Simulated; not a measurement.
Reaction (ligand exchange at a B–O bond): `BOB[SiH2][AlH2]` + `C[SiH2]N` → `BN[SiH2]C` + `OB[SiH2][AlH2]`

Program: an electronic-structure code. Geometries: PBE0-D4/def2-TZVP. ΔE: electronic, gas phase. CCSD(T)/CBS adds triple-zeta CCSD(T) − MP2 to the extrapolated MP2 energy (def2 sets, frozen cores). This one scheme is used for every species. DFT in def2-TZVPP. B3LYP here is the variant with VWN-RPA as its local correlation; programs differ in this. HSE06 is defined as in plane-wave codes. Each species was taken in one conformer, which may not be the lowest.

```json
{"level": "LDA (SPW92)", "ΔE (kcal/mol)": "-6.1", "difference from CCSD(T)/CBS": "1.0"}
{"level": "PBE-D4", "ΔE (kcal/mol)": "-6.5", "difference from CCSD(T)/CBS": "0.6"}
{"level": "revPBE-D4", "ΔE (kcal/mol)": "-6.9", "difference from CCSD(T)/CBS": "0.2"}
{"level": "BLYP-D4", "ΔE (kcal/mol)": "-5.1", "difference from CCSD(T)/CBS": "2.0"}
{"level": "r2SCAN-D4", "ΔE (kcal/mol)": "-6.0", "difference from CCSD(T)/CBS": "1.1"}
{"level": "B97M-V", "ΔE (kcal/mol)": "-6.0", "difference from CCSD(T)/CBS": "1.1"}
{"level": "PBE0-D4", "ΔE (kcal/mol)": "-6.9", "difference from CCSD(T)/CBS": "0.2"}
{"level": "B3LYP-D4", "ΔE (kcal/mol)": "-5.5", "difference from CCSD(T)/CBS": "1.6"}
{"level": "r2SCANh-D4", "ΔE (kcal/mol)": "-6.2", "difference from CCSD(T)/CBS": "0.9"}
{"level": "r2SCAN0-D4", "ΔE (kcal/mol)": "-6.4", "difference from CCSD(T)/CBS": "0.7"}
{"level": "HSE06-D4", "ΔE (kcal/mol)": "-6.9", "difference from CCSD(T)/CBS": "0.2"}
{"level": "BHLYP-D4", "ΔE (kcal/mol)": "-5.6", "difference from CCSD(T)/CBS": "1.5"}
{"level": "CAM-B3LYP-D4", "ΔE (kcal/mol)": "-5.6", "difference from CCSD(T)/CBS": "1.5"}
{"level": "ωB97X-V", "ΔE (kcal/mol)": "-7.0", "difference from CCSD(T)/CBS": "0.1"}
{"level": "ωB97M-V", "ΔE (kcal/mol)": "-7.2", "difference from CCSD(T)/CBS": "-0.1"}
{"level": "B2PLYP", "ΔE (kcal/mol)": "-6.3", "difference from CCSD(T)/CBS": "0.8"}
{"level": "PBE-QIDH", "ΔE (kcal/mol)": "-7.6", "difference from CCSD(T)/CBS": "-0.5"}
{"level": "PBE", "ΔE (kcal/mol)": "-6.3", "difference from CCSD(T)/CBS": "0.8"}
{"level": "revPBE", "ΔE (kcal/mol)": "-6.1", "difference from CCSD(T)/CBS": "1.0"}
{"level": "BLYP", "ΔE (kcal/mol)": "-4.6", "difference from CCSD(T)/CBS": "2.5"}
{"level": "r2SCAN", "ΔE (kcal/mol)": "-6.0", "difference from CCSD(T)/CBS": "1.1"}
{"level": "PBE0", "ΔE (kcal/mol)": "-6.8", "difference from CCSD(T)/CBS": "0.3"}
{"level": "B3LYP", "ΔE (kcal/mol)": "-5.1", "difference from CCSD(T)/CBS": "2.0"}
{"level": "r2SCAN0", "ΔE (kcal/mol)": "-6.4", "difference from CCSD(T)/CBS": "0.7"}
{"level": "BHLYP", "ΔE (kcal/mol)": "-5.3", "difference from CCSD(T)/CBS": "1.8"}
{"level": "CAM-B3LYP", "ΔE (kcal/mol)": "-5.5", "difference from CCSD(T)/CBS": "1.6"}
{"level": "RPA@PBE/def2-TZVPP", "ΔE (kcal/mol)": "-9.1", "difference from CCSD(T)/CBS": "-2.0"}
{"level": "HF/def2-SVP", "ΔE (kcal/mol)": "-5.8", "difference from CCSD(T)/CBS": "1.3"}
{"level": "MP2/def2-SVP", "ΔE (kcal/mol)": "-9.2", "difference from CCSD(T)/CBS": "-2.1"}
{"level": "CCSD/def2-SVP", "ΔE (kcal/mol)": "-8.9", "difference from CCSD(T)/CBS": "-1.8"}
{"level": "CCSD(T)/def2-SVP", "ΔE (kcal/mol)": "-9.2", "difference from CCSD(T)/CBS": "-2.1"}
{"level": "HF/def2-TZVPP", "ΔE (kcal/mol)": "-4.9", "difference from CCSD(T)/CBS": "2.2"}
{"level": "SCS-MP2/def2-TZVPP", "ΔE (kcal/mol)": "-7.8", "difference from CCSD(T)/CBS": "-0.7"}
{"level": "CCSD/def2-TZVPP", "ΔE (kcal/mol)": "-7.8", "difference from CCSD(T)/CBS": "-0.7"}
{"level": "CCSD(T)/def2-TZVPP", "ΔE (kcal/mol)": "-8.2", "difference from CCSD(T)/CBS": "-1.1"}
{"level": "MP2/def2-QZVPP", "ΔE (kcal/mol)": "-7.6", "difference from CCSD(T)/CBS": "-0.5"}
{"level": "SCS-MP2/def2-QZVPP", "ΔE (kcal/mol)": "-7.2", "difference from CCSD(T)/CBS": "-0.1"}
{"level": "HF/CBS(def2)", "ΔE (kcal/mol)": "-4.5", "difference from CCSD(T)/CBS": "2.6"}
{"level": "MP2/CBS(def2)", "ΔE (kcal/mol)": "-7.3", "difference from CCSD(T)/CBS": "-0.2"}
{"level": "CCSD/CBS(def2)", "ΔE (kcal/mol)": "-6.8", "difference from CCSD(T)/CBS": "0.3"}
{"level": "CCSD(T)/CBS", "ΔE (kcal/mol)": "-7.1", "difference from CCSD(T)/CBS": "0"}
```

Largest T1 diagnostic among the species: 0.017.

Leaving LDA and LC-ωPBE aside and taking each functional with its dispersion term where it has one, the values spread over 2.5 kcal/mol, from PBE-QIDH to BLYP-D4. In def2-TZVPP, CCSD(T) changes the Hartree–Fock value by −3.2 kcal/mol (the triples alone add −0.4 kcal/mol) and MP2 changes it by −3.4 kcal/mol.

CCSD(T)/CBS has its own doubt, a few kJ/mol and more with outer-core shells, so smaller differences from it don't rank the levels.

Wall-clock times of runs on species here (10 to 12 atoms): revPBE-D4/def2-TZVPP single point (4 runs), 1 to 4.3 s each on 2 to 4 threads; CCSD(T)/def2-SVP single point (4 runs), 1.4 to 7.5 s each on 2 to 4 threads; r2SCAN0-D4/def2-TZVPP single point (4 runs), 2.3 to 7.5 s each on 2 to 4 threads; r2SCAN-D4/def2-TZVPP single point (4 runs), 2.1 to 8 s each on 2 to 4 threads; CCSD(T)/def2-QZVPP single point, 17 s on one NVIDIA H100 GPU, with 2 threads; PBE0-D4/def2-TZVP vibrational analysis (4 runs), 63 s to 3.8 min each on 2 to 4 threads. They ran on AMD EPYC 9B45 or Arm Neoverse V2 (where recorded). Some hosts and some GPUs were shared with other jobs. The program was a development build.
